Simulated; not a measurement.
The numbers below are computed, except where a source is named.
Ionisation of neutral neptunium, [Rn] 5f4 6d1 7s2, to [Rn] 5f4 6d1 7s1 as the strength of local exchange is varied. Level of theory: Dirac Kohn-Sham, Slater X-alpha exchange (alpha = 2/3 is LDA exchange), no correlation, spin-unpolarised, spherical densities, finite nucleus; open shells fill j = l - 1/2 first; Fermi nuclear charge, rms radius 5.7436 fm (a radial shooting solver on a logarithmic mesh with Libxc functionals).

alpha  E(Np) (hartree)  exchange (hartree)  IE (eV)  -e of the level emptied (eV)  <r> of it (bohr)
0.667      -28836.0842           -463.8785    6.074                 3.559 (7s1/2)             4.085
0.899      -28997.8972           -628.8196    7.303                 4.670 (7s1/2)             3.857
0.932      -29020.9889           -652.4302    7.489                 4.841 (7s1/2)             3.826
0.946      -29030.7910           -662.4581    7.568                 4.915 (7s1/2)             3.813
0.958      -29039.1955           -671.0587    7.637                 4.978 (7s1/2)             3.802
?          -29000.6952           -631.6795    7.325                 4.690 (7s1/2)             3.853

Which alpha was used in the last row?

Answer. alpha = 0.903. NIST Atomic Spectra Database: 6.266 eV (measured). The Delta-SCF value meets it near alpha = 0.70. Spin polarisation and multiplet splitting are left out, so open shells lie too high by an amount that depends on their filling.

Beside tabulated values, note that spin-unpolarised runs miss the spin-polarisation part of the exchange energy of open shells.

Run times: 12 timed runs behind this took 0.3 to 0.33 s of wall time each (median 0.32 s), on one thread (processor not recorded).
